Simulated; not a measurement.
C₂H₃O₂ (SMILES CO[C]=O), doublet, geometry from GFN2-xTB; CCSD/6-31G.

Starting point, a job that works:

The input:
Input:
```yaml
crystal:
  periodic: [false, false, false]
  atoms:
    - {symbol: C, position_ang: [-0.93387820, -0.06541199, 0.01318371]}
    - {symbol: O, position_ang: [-0.95258739, -1.26170140, 0.00490787]}
    - {symbol: O, position_ang: [-0.02803634, 0.83430160, 0.00637219]}
    - {symbol: C, position_ang: [1.38446796, 0.45047108, -0.01701847]}
    - {symbol: H, position_ang: [1.94352282, 1.38117052, -0.01853930]}
    - {symbol: H, position_ang: [1.61200272, -0.14253780, 0.86761719]}
    - {symbol: H, position_ang: [1.58592576, -0.12978890, -0.91630983]}
basis:
  gaussian:
    orbitals: 6-31G
magnetization: {spin_polarized: true, initial_magnetization: 1}
correlation: {method: ccsd}
```

It converges to -227.46018 Eh.

Edit:
Input:
```diff
   atoms:
-    - {symbol: C, position_ang: [-0.93387820, -0.06541199, 0.01318371]}
-    - {symbol: O, position_ang: [-0.95258739, -1.26170140, 0.00490787]}
-    - {symbol: O, position_ang: [-0.02803634, 0.83430160, 0.00637219]}
-    - {symbol: C, position_ang: [1.38446796, 0.45047108, -0.01701847]}
-    - {symbol: H, position_ang: [1.94352282, 1.38117052, -0.01853930]}
-    - {symbol: H, position_ang: [1.61200272, -0.14253780, 0.86761719]}
-    - {symbol: H, position_ang: [1.58592576, -0.12978890, -0.91630983]}
+    - {symbol: C, position_ang: [-1.76477403, -0.12361075, 0.02491360]}
+    - {symbol: O, position_ang: [-1.80012928, -2.38427010, 0.00927453]}
+    - {symbol: O, position_ang: [-0.05298100, 1.57660153, 0.01204169]}
+    - {symbol: C, position_ang: [2.61626527, 0.85126697, -0.03216025]}
+    - {symbol: H, position_ang: [3.67272585, 2.61003401, -0.03503420]}
+    - {symbol: H, position_ang: [3.04624365, -0.26935740, 1.63955887]}
+    - {symbol: H, position_ang: [2.99696534, -0.24526548, -1.73157462]}
 basis:
```

**Question.** What does the program do after this edit?

**Answer.** Coordinates in bohr were typed under position_ang. The run ends without an error, but with the wrong result: -226.68928 Eh against -227.46018 Eh for the correct input (483.7 kcal/mol). Signs: <S^2> 5.19 in place of 0.77.

Edit:
```diff
 correlation: {method: ccsd}
+accuracy: tight
```

**Question.** What does the program do after this edit?

**Answer.** accuracy has a value that isn't offered. The program stops before any SCF cycle: `Error: YAML parse error: error: line 16 column 1: unknown variant 'tight', expected one of low, medium, high`.

Edit:
```diff
     orbitals: 6-31G
+total_charge: 1
 magnetization: {spin_polarized: true, initial_magnetization: 1}
```

**Question.** What happens when this is run?

**Answer.** The charge was typed as 1. The program stops before any SCF cycle: `Error: a molecule whose nuclei and cores have a total charge of 31 cannot have a net charge of 1 together with 1 unpaired electrons`.

Edit:
```diff
   atoms:
-    - {symbol: C, position_ang: [-0.93387820, -0.06541199, 0.01318371]}
+    - {symbol: C, position: [-0.93387820, -0.06541199, 0.01318371]}
```

**Question.** Predict the outcome of the edited job.

**Answer.** position was typed without its unit. The program stops before any SCF cycle: `Error: invalid value for 'crystal.atoms': an atom of a molecule in open space has symbol and position_ang alone`.
